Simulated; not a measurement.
Cr23+, configuration 1s0.5 2s0.5 (fractional occupations, a model configuration). Calculated with a radial shooting solver on a logarithmic mesh with Libxc functionals: scalar-relativistic Kohn-Sham, exchange-only LDA, spin-polarised, spherical densities, point nucleus; open shells are filled with parallel spins first.

Radial electron density D(r) = 4 pi r^2 rho(r):

```
   r/bohr * D(r) (the largest magnitude, 7.1, reaches the edge; | marks zero)
 0.004936 |    *
 0.005521 |     *
 0.006127 |      *
 0.006798 |        *
 0.007604 |         *
 0.008437 |           *
 0.009437 |             *
  0.01047 |                *
  0.01162 |                   *
    0.013 |                      *
  0.01442 |                         *
  0.01613 |                             *
   0.0179 |                                 *
  0.01986 |                                     *
  0.02221 |                                         *
  0.02465 |                                            *
  0.02757 |                                                *
  0.03059 |                                                   *
  0.03394 |                                                     *
  0.03796 |                                                      *
  0.04212 |                                                      *
  0.04712 |                                                    *
  0.05228 |                                                 *
  0.05801 |                                             *
  0.06489 |                                        *
    0.072 |                                  *
  0.07989 |                            *
  0.08936 |                      *
  0.09915 |                  *
   0.1109 |              *
   0.1231 |             *
   0.1365 |            *
   0.1527 |              *
   0.1695 |               *
   0.1895 |                *
   0.2103 |                 *
   0.2334 |                 *
    0.261 |               *
   0.2896 |            *
    0.324 |         *
   0.3595 |      *
   0.3989 |   *
   0.4461 | *
    0.495 |*
   0.5537 *
   0.6144 *
   0.6817 *
   0.7625 *
   0.8461 *
```

D(r) has 2 maxima, at r = 0.0395, 0.212 bohr, and minima at 0.131 bohr, inside which lie 0.52 electrons.

The run behind this took 0.04 s of wall time on one thread (processor not recorded).
